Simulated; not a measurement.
Someone meant to run the program with HF/def2-SVP on HCl3HfO, triplet, at a GFN2-xTB geometry (such geometries of metal compounds can be far from the true shape) (the multiplicity is a formal guess) (core potentials on Hf).

The input:
Input:
```yaml
crystal:
  periodic: [false, false, false]
  atoms:
    - {symbol: Hf, position_ang: [-0.25391723, 0.02380365, -0.00703782]}
    - {symbol: Cl, position_ang: [2.05370461, -0.28485160, -0.14568113]}
    - {symbol: Cl, position_ang: [0.78412019, 0.82168926, 1.98619609]}
    - {symbol: Cl, position_ang: [-0.68139523, -0.85758220, -2.04098144]}
    - {symbol: O, position_ang: [-1.96315385, 0.43822037, 0.50337864]}
    - {symbol: H, position_ang: [-2.67203119, 0.23303130, -0.11237606]}
basis:
  gaussian:
    orbitals: def2-SVP
hamiltonian:
  xc: hf
magnetization: {spin_polarized: true, initial_magnetization: 3}
```

What the program printed (banner, timings and long lists left out):

```
Error: a molecule whose nuclei and cores have a total charge of 72 cannot have a net charge of 0 together with 3 unpaired electrons
```

**Question.** Diagnose this run.

**Answer.** initial_magnetization was given the multiplicity, not the unpaired electrons. The program stops before any SCF cycle: `Error: a molecule whose nuclei and cores have a total charge of 72 cannot have a net charge of 0 together with 3 unpaired electrons`. Mend: 2.
```diff
   xc: hf
-magnetization: {spin_polarized: true, initial_magnetization: 3}
+magnetization: {spin_polarized: true, initial_magnetization: 2}
```
The mended run converges to -1501.04839 Eh.
